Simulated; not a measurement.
Reactions of ClFH$_{2}$O$_{2}$Si, SMILES `O[Si](O)(F)Cl`.

Gas-phase electronic energies from the program, PBE0-D4/def2-TZVP geometries. CCSD(T)/CBS is the MP2 limit (def2-TZVPP, def2-QZVPP) plus CCSD(T) − MP2 in def2-TZVPP, frozen cores. Small cases extrapolate CCSD(T) itself. Functionals use def2-TZVPP. Open shells (•) are unrestricted, without spin–orbit coupling. Elements past krypton have def2 core potentials. For Br, Hf, I, Te outer-core shells are correlated without core-valence functions, which leaves a few kJ/mol of doubt a bond. Scalar relativity is left out up to krypton. One conformer a species, not always the lowest.

| reaction | HF/CBS(def2) (eV) | ωB97M-V (eV) | CCSD(T)/CBS(def2) (eV) |
| --- | --- | --- | --- |
| `O[Si](O)(F)Cl` → `[OH]`• + `O[Si](F)Cl`• | 4.66 | 6.09 | 6.12 |
| `O[Si](O)(F)Cl` + `ClC[SiH2]Cl` → `O[Si](O)(F)C[SiH2]Cl` + Cl₂ | 2.05 | 1.76 | 1.79 |
| `O[Si](O)(F)Cl` + `F[SiH2]CS` → `O[Si](F)(Cl)CS` + `O[SiH2]F` | 0.00 | -0.07 | -0.06 |
| `O[Si](O)(F)Cl` → `OF` + `O[Si]Cl` | 9.00 | 8.32 | 8.64 |
| `O[Si](O)(F)Cl` + HBr → `O[Si](F)(Cl)Br` + H₂O | 0.44 | 0.27 | 0.23 |
| `O[Si](O)(F)Cl` + `F[SiH](Cl)I` → `O[Si](O)(Cl)[SiH](F)Cl` + `FI` | 4.48 | 4.20 | 4.25 |
| `O[Si](O)(F)Cl` + H₂Te → `O[Si](F)(Cl)[TeH]` + H₂O | 0.96 | 0.69 | 0.60 |
| `O[Si](O)(F)Cl` + H₂ → `O[SiH](O)F` + HCl | 0.69 | 0.85 | 0.84 |
| `O[Si](O)(F)Cl` + `Cl[SiH2]Cl` → `O[Si](O)(Cl)[SiH](Cl)Cl` + H–F | 2.10 | 1.71 | 1.63 |
| `O[Si](O)(F)Cl` + `C[NH][Hf]([NH]C)([NH]C)[NH]C` → `CN[Si](O)(F)Cl` + `C[NH][Hf]([OH])([NH]C)[NH]C` | -0.37 | -0.37 | -0.33 |

Largest T1 diagnostic: 0.014, for `C[NH][Hf]([OH])([NH]C)[NH]C`.

Extrapolated directly: `O[Si](O)(F)Cl` → `OF` + `O[Si]Cl`; `O[Si](O)(F)Cl` + H₂ → `O[SiH](O)F` + HCl.

Wall times of runs on species here (2 to 25 atoms): PBE0-D4/def2-TZVPP single point (28 runs), 0.05 to 13 s each on 2 to 4 threads, plus one NVIDIA H100 GPU for 5 of the runs; PBE0-D4/def2-TZVP relaxation (28 runs), 0.15 s to 6.1 min each on 2 to 4 threads, plus one NVIDIA H100 GPU for 6 of the runs. They ran on various AMD EPYC, Arm Neoverse and Intel Xeon processors (where recorded). Some hosts and some GPUs were shared, and the program was a development build.
